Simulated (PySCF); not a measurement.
Coordinates in bohr (charge -1 multiplicity 1):
```
At    0.0000    0.0000   -0.7011
Se    4.8217    0.0000    0.6065
Se   -2.4109    4.1758    0.6065
Se   -2.4109   -4.1757    0.6065
```

Method: PBE in PySCF with At def2-SVPD with ECP60, Se def2-SVPD; scalar-relativistic core potentials, no spin–orbit coupling; density-fitted integrals.

This geometry of [AtSe3]- is a stationary point at this level.

(1) What is the point group?

(2) Is it a minimum?

(3) List the harmonic modes with their infrared intensities.

(4) What are the dipole moment and the gap between the highest occupied and lowest empty levels?

## Answers

(1) C3v.

(2) Yes: all harmonic wavenumbers are real, though the softest, 54 cm⁻¹, leaves little margin.

(3) 
| symmetry | ω (cm⁻¹) | IR (km/mol, summed over degenerate members) |
| --- | --- | --- |
| e | 54 | 0.3 |
| a1 | 60 | 2.1 |
| a1 | 186 | 0.2 |
| e | 201 | 93.2 |

(4) 2.46 D about the centre of mass and 0.70 eV.

Only a few start shapes were tried, so a lower isomer may exist. With an element this heavy the missing spin–orbit coupling can shift these numbers.

Cost: the PySCF run behind this (4 atoms in its input) took 82 s (wall time) on 4 threads (processor not recorded).
